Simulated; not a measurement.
Results of a calculation; reference values are marked as such.
All-electron atom: Po47+ in [Kr] 4d1.

Code: a radial shooting solver on a logarithmic mesh with Libxc functionals. Model: scalar-relativistic Kohn-Sham, BLYP, spin-polarised, spherical densities, finite nucleus; open shells are filled with parallel spins first (spin-orbit coupling, left out, can overturn this in heavy ions); Fermi nuclear charge, rms radius 5.5628 fm.

Energy parts (eV):
| part | energy |
|---|---|
| total | -561880.99 |
| kinetic | 644780.23 |
| electron-nucleus | -1311628.22 |
| Hartree | 113368.27 |
| exchange-correlation | -8401.27 |

Orbitals (lengths in bohr, moments of r in powers of bohr):
orbital,occ.,eigenvalue (eV),<r^2>
1s up,1,-95590.42,0.0003357
1s down,1,-95590.40,0.0003356
2s up,1,-19196.31,0.005066
2s down,1,-19194.89,0.005066
2p up,3,-16731.34,0.004349
2p down,3,-16730.16,0.004348
3s up,1,-6369.391,0.03177
3s down,1,-6368.634,0.03176
3p up,3,-5663.278,0.03282
3p down,3,-5662.432,0.03281
3d up,5,-4984.950,0.02690
3d down,5,-4983.727,0.02689
4s up,1,-2961.054,0.1266
4s down,1,-2957.043,0.1266
4p up,3,-2699.640,0.1369
4p down,3,-2695.664,0.1369
4d up,1,-2431.312,0.1359
4d down,0,-2427.346,0.1360

The highest occupied level is 4d up at -2431.3 eV. Summed over all electrons, <r^2> = 1.777 bohr^2, which gives a Langevin (diamagnetic) susceptibility term of -1.41 x 10^-6 cm^3/mol. The density falls to 0.001 e/bohr^3 at r = 0.91 bohr. Spin moment in Bohr magnetons: 1. The electron density at the nucleus is 3.493e+06 e/bohr^3 (large components only).

The calculation behind this took 0.2 s on one thread (processor not recorded).
